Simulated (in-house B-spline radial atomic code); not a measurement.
At²⁺. Computed with a B-spline radial atomic code. Model: non-relativistic spherical atom: semilocal Troullier-Martins pseudo-atom, one channel per l, against all electrons, high spin, G0W0 and RPA with empty states to l = 8, local potential for every l without a channel, a model core (radius 0 = none) keeps its share of the functional.

The core holds an angular momentum without a channel of its own, so the local potential lets valence electrons into it.

Without relativity these are model numbers for so heavy an element.

What the tables leave out is listed at the end.

The pseudopotential gives back the lowest level of each angular momentum of its own functional in the configuration it was made in; a second state of the same l is only approximately right. Exact exchange, RPA and GW see the smooth pseudo-orbitals and miss the exchange with the core, for which the functional's share stands in. The column with an uncorrelated core keeps all orbitals and exact exchange, and so separates missing core correlation from pseudisation. Only the three outermost levels and the lowest empty one were computed. RPA here is direct RPA, with no exchange kernel, and its energies carry an (l + 1/2)⁻⁴ tail. A hybrid on a potential with a model core restores only its own semilocal share of the core's exchange.

Command:
```bash
python run_psgw.py task.json out
```
Settings (lengths in bohr, energies in hartree):
```
Z                      85
electrons              83
configuration          [Xe] 4f14 5d10 6s2 6p3
generated_in           [Xe] 4f14 5d10 6s2 6p3
functional             pbe,pbe
core_shells            13
radius_factor          1
core_correction        True
```

Run time, properties included: 52 s on 1 thread of Arm Neoverse N1, on a shared host.

Given: made with PBE; model core radius 1.649 bohr; local radius 2.064 bohr; mean-field start PBE.

Valence shells of the generating configuration: 6s, 6p.

Channel: s 1.897, p 2.143, d 3.008 (radii in bohr).

Computed: largest level miss in the spin-unpolarised generating configuration 0 eV; valence RPA correlation energy all-electron orbitals -0.16785 hartree; valence RPA correlation energy pseudo -0.19115 hartree; pseudo-atom RPA polarisability 15.867 bohr³.

```csv
level,occupied,mean-field all-electron (eV),mean-field pseudo minus all (eV),G0W0 all-electron (eV),G0W0 uncorrelated core minus all (eV),G0W0 pseudo minus all (eV),exchange self-energy all-electron (eV),exchange self-energy pseudo (eV)
6p up,1,-23.749,-0.002,-28.411,0.404,0.248,-18.874,-15.068
6s down,1,-30.683,-0.015,-35.304,1.017,0.463,-17.447,-11.606
6p down (empty),0,-21.436,-0.013,-18.139,0.495,-0.039,-6.3712,-2.5503
```

Q: What is the all-electron RPA polarisability, core included?

A: 15.834 bohr³.

Given: mean-field start PBE0.

Computed: valence RPA correlation energy pseudo -0.17463 hartree; all-electron RPA polarisability, core included 14.396 bohr³; pseudo-atom RPA polarisability 14.821 bohr³.

```json
{"level": "6p up", "occupied": "1", "mean-field all-electron (eV)": "-25.059", "mean-field pseudo minus all (eV)": "0.159", "G0W0 all-electron (eV)": "-28.532", "G0W0 uncorrelated core minus all (eV)": "0.392", "G0W0 pseudo minus all (eV)": "0.356", "exchange self-energy all-electron (eV)": "-18.846", "exchange self-energy pseudo (eV)": "-14.974"}
{"level": "6s down", "occupied": "1", "mean-field all-electron (eV)": "-31.614", "mean-field pseudo minus all (eV)": "0.458", "G0W0 all-electron (eV)": "-35.268", "G0W0 uncorrelated core minus all (eV)": "1.011", "G0W0 pseudo minus all (eV)": "1.001", "exchange self-energy all-electron (eV)": "-17.277", "exchange self-energy pseudo (eV)": "-11.426"}
{"level": "6p down (empty)", "occupied": "0", "mean-field all-electron (eV)": "-20.328", "mean-field pseudo minus all (eV)": "0.126", "G0W0 all-electron (eV)": "-17.987", "G0W0 uncorrelated core minus all (eV)": "0.48", "G0W0 pseudo minus all (eV)": "0.158", "exchange self-energy all-electron (eV)": "-6.1141", "exchange self-energy pseudo (eV)": "-2.4926"}
```

Q: What is the valence RPA correlation energy all-electron orbitals?

A: -0.15286 hartree.

Among the listed levels the largest G0W0 shift of the pseudo-atom is +1.00 eV, for 6s down on the PBE0 start, while leaving the core uncorrelated moves that level by +1.01 eV. The rest, -0.01 eV, comes from pseudisation and the lost core exchange. Not in the tables (levels of low weight, unsolved or above zero; the highest and the empty levels are kept at any weight): on PBE the G0W0 levels 6s up (pseudo minus all +0.31 eV, weights 0.30 and 0.31); on PBE0 the G0W0 levels 6s up (pseudo minus all +0.77 eV, weights 0.40 and 0.34); no Hartree-Fock pseudo-atom is run with a model core.
